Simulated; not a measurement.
Task: All-electron atom: Fr51+ in [Kr]. All-electron calculation, Dirac Kohn-Sham, PBEsol, spin-unpolarised, spherical densities, finite nucleus; Fermi nuclear charge, rms radius 5.6951 fm. Program: a radial shooting solver on a logarithmic mesh with Libxc functionals.

Spin-orbit splittings of the eigenvalues, e(l+1/2) - e(l-1/2), with zeta = 2 splitting/(2l+1) and mean radii in bohr:

shell  occ.  splitting (eV)  zeta (eV)  <r> j=l-1/2  <r> j=l+1/2
2p        6            2912       1941      0.05007      0.05959
3p        6           683.1      455.4       0.1484       0.1647
3d       10           144.1      57.65       0.1421       0.1470
4p        6           226.7      151.1       0.3117       0.3354
4d        0           47.87      19.15       0.3216       0.3281
4f        0           14.89      4.254       0.2970       0.2998
5p        0               ?          ?       0.5372       0.5680

Estimate the 5p splitting.

Result: 101.1 eV (zeta = 67.37 eV).

Time and hardware: the run behind this took 0.09 s of wall time on one thread (processor not recorded).
